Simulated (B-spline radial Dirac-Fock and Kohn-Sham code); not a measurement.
Z = 103 (lawrencium), transition energy 1680 keV. Model: a Dirac-Hartree-Slater potential of the neutral atom with a Latter tail (no hole, which puts coefficients of high multipoles low close above an edge), finite nucleus with surface currents. Program: a radial atomic solver. Subshells that would emit electrons below 1 keV are left out, and so is internal pair formation.

Task: A pure transition shows α(K) = 0.0411, L1/L2 = 5.38 and L1/L3 = 165. What is its multipolarity?
A. E1
B. M4
C. M3
D. E4
E. M2
F. E3
G. M1
H. E2

Result: E. For comparison, α(K), L1/L2, L1/L3 are E1 0.00199, 7.76, 27.9; E2 0.00599, 3.03, 35.9; E3 0.0124, 1.87, 36.4; E4 0.0212, 1.39, 31.0; M1 0.0185, 6.08, 312; M3 0.0614, 4.32, 52.8; M4 0.0868, 3.56, 22.4.

Values without a named source are computed, but for edge energies of neutral atoms, which are taken from tables.
